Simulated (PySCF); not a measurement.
Bonds: Ga1-C2, Ga1-C8, Ga1-C15, Ga1-C22, C2-N3, N3-C4, C8-C9, C15-C16, C22-C23. C4 carries H5, H6, H7; C8 carries H10, H11; C9 carries H12, H13, H14; C15 carries H17, H18; C16 carries H19, H20, H21; C22 carries H24, H25; C23 carries H26, H27, H28.

Geometry: PBE0-D3(BJ)/def2-SVP; GIAO shifts from PySCF 2.14, gas phase, non-relativistic, averaged over equivalent atoms.

At PBE0/pcSseg-1 (pcSseg-2 on Ga) (306 basis functions):
| atoms | δ (ppm) |
| --- | --- |
| Ga1 | 426.9 |
| C2 | 163.6 |
| C4 | 26.1 |
| C9/C16/C23 | 14.6 |
| C8/C15/C22 | 0.9 |
| N3 | 184.2 |
| H5/H6/H7 | 3.34 |
| H12/H13/H14/H19/H20/H21/H26/H27/H28 | 1.07 |
| H10/H11/H17/H18/H24/H25 | 0.13 |

δ = σ(ref) − σ, references computed at the same level: 71Ga (σ = 1817.03 ppm) vs [Ga(H2O)6]3+; 13C (σ = 184.41 ppm) and 1H (σ = 31.27 ppm) against TMS; 15N (σ = 265.67 ppm) against NH3.

Question: Predict the values at B3LYP/pcSseg-1 (pcSseg-2 on Ga) on the same geometry.

Answer: 
| atoms | δ at B3LYP/pcSseg-1 (pcSseg-2 on Ga) | change |
| --- | --- | --- |
| Ga1 | 438.6 | +11.7 |
| C2 | 163.0 | -0.6 |
| C4 | 25.9 | -0.2 |
| C9/C16/C23 | 15.4 | +0.8 |
| C8/C15/C22 | 2.7 | +1.8 |
| N3 | 186.2 | +2.0 |
| H5/H6/H7 | 3.36 | +0.02 |
| H12/H13/H14/H19/H20/H21/H26/H27/H28 | 1.11 | +0.04 |
| H10/H11/H17/H18/H24/H25 | 0.18 | +0.05 |

Shifts are taken against calculated references (same method and geometry level): 71Ga (σref 1798.95) against [Ga(H2O)6]3+; TMS for 13C (σref 179.24), 1H (σref 31.38); NH3 for 15N (σref 263.54).

The largest change is at Ga1 (Ga bonded to 4 C). Cost: 306 basis functions. The order of the carbon signals is the same at both levels.

Relativistic effects, spin–orbit coupling among them, are left out; they matter for Ga and for the light atoms bonded to it. Experimental scales use liquid or dissolved standards, which lie at an offset from isolated NH3 (liquid NH3: subtract about 20 ppm). Unscaled 15N shifts of sp2 nitrogen often come out too high even then, by a few to some tens of ppm.

Wall-clock times with 28 atoms in the input: B3LYP/pcSseg-1 Ga:pcSseg-2 NMR shielding, 33 s; PBE0/pcSseg-1 Ga:pcSseg-2 NMR shielding, 41 s. They ran on 2 threads of AMD EPYC 9R45. This isn't a like-for-like benchmark. The hosts were shared with other jobs, which can slow a run.
